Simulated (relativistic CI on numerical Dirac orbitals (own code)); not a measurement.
# Energy levels of Bk4+

Computed by Dirac-Coulomb-Breit CI, KLI orbitals optimised for each configuration, QED by a radiative potential, valence Slater integrals scaled by 0.85 (own radial code, finite nucleus).

Configuration list (outside the closed core [Rn]): 5f7.

The lowest level is 5f7 8S°_7/2, with 78 % of that term; Hund's rules for 5f7 give 8S° with J = 7/2, in agreement.

| No. | Configuration | Term | J | E (eV) | % | Landé g | Lifetime (s) |
| --- | --- | --- | --- | --- | --- | --- | --- |
| 1 | 5f7 | 8S° | 7/2 | 0.0000 | 78 | 1.928 |  |
| 2 | 5f7 | 4D° | 7/2 | 2.4770 | 19 | 1.317 | 1.83e-02 |
| 3 | 5f7 | 6P° | 5/2 | 2.9752 | 45 | 1.651 | 1.33e-02 |
| 4 | 5f7 | 6I° | 7/2 | 3.1008 | 43 | 0.840 | 3.78e-02 |
| 5 | 5f7 | 6P° | 3/2 | 3.2912 | 60 | 2.144 | 1.30e+00 |
| 6 | 5f7 | 6I° | 9/2 | 3.2921 | 50 | 0.982 | 1.49e-01 |
| 7 | 5f7 | 6I° | 17/2 | 3.5030 | 67 | 1.241 |  |
| 8 | 5f7 | 6I° | 11/2 | 3.5830 | 70 | 1.058 | 1.14e+00 |
| 9 | 5f7 | 6I° | 13/2 | 3.7102 | 74 | 1.149 | 1.18e+01 |
| 10 | 5f7 | 6I° | 15/2 | 3.7538 | 79 | 1.213 | 2.77e+00 |
| 11 | 5f7 | 6D° | 9/2 | 3.8233 | 46 | 1.342 | 5.96e-02 |
| 12 | 5f7 | 6D° | 7/2 | 4.1534 | 33 | 1.444 | 2.45e-02 |
| 13 | 5f7 | 6I° | 7/2 | 4.4315 | 24 | 1.068 | 1.22e-02 |
| 14 | 5f7 | 6D° | 1/2 | 4.4422 | 91 | 3.131 | 3.77e-02 |
| 15 | 5f7 | 6G° | 5/2 | 4.4702 | 21 | 1.050 | 1.27e-02 |
| 16 | 5f7 | 6D° | 5/2 | 4.5119 | 42 | 1.520 | 3.55e-02 |
| 17 | 5f7 | 6D° | 3/2 | 4.5433 | 55 | 1.855 | 3.75e-02 |
| 18 | 5f7 | 6G° | 11/2 | 4.7132 | 33 | 1.305 | 1.10e-01 |
| 19 | 5f7 | 6G° | 9/2 | 4.8225 | 26 | 1.272 | 1.37e-01 |
| 20 | 5f7 | 4N° | 17/2 | 4.8491 | 33 | 0.988 | 5.34e-02 |
| 21 | 5f7 | 6G° | 3/2 | 4.8946 | 35 | 0.596 | 4.01e-02 |
| 22 | 5f7 | 4H° | 13/2 | 5.1418 | 24 | 1.130 | 5.45e-02 |
| 23 | 5f7 | 4G° | 11/2 | 5.1932 | 24 | 1.147 | 5.52e-02 |
| 24 | 5f7 | 4G° | 9/2 | 5.2277 | 25 | 1.167 | 1.97e-02 |
| 25 | 5f7 | 6G° | 13/2 | 5.2617 | 38 | 1.255 | 1.79e-01 |
| 26 | 5f7 | 6G° | 7/2 | 5.3042 | 33 | 1.144 | 1.54e-02 |
| 27 | 5f7 | 4D° | 1/2 | 5.3666 | 48 | -0.254 | 6.88e-02 |
| 28 | 5f7 | 4F° | 7/2 | 5.4444 | 25 | 1.139 | 1.07e-01 |
| 29 | 5f7 | 4N° | 19/2 | 5.4971 | 51 | 1.031 | 1.42e-01 |
| 30 | 5f7 | 4N° | 23/2 | 5.5990 | 63 | 1.088 |  |

Energies count from the lowest computed level; ° marks odd parity; lifetimes are radiative, by E1, M1, E2, M2 decay to levels of this space only; some are left blank where a channel outside the calculation adds to the decay or the decay crosses a small, uncertain gap.

The mean weight of the leading LS term, summed over parents, in these 30 levels is 45 %, and that of the leading jj configuration (from the same eigenvectors) 52 %.

One configuration and one scale for all Slater integrals: terms of lower spin can come out thousands of cm⁻¹ low, and their order can be wrong.

LS names give the leading component of a level, which can be under half, so a name can repeat, a term be missing and a line seem to break the LS rules.

Run time: the run behind this took 0.53 s of wall time on one thread (processor not recorded).
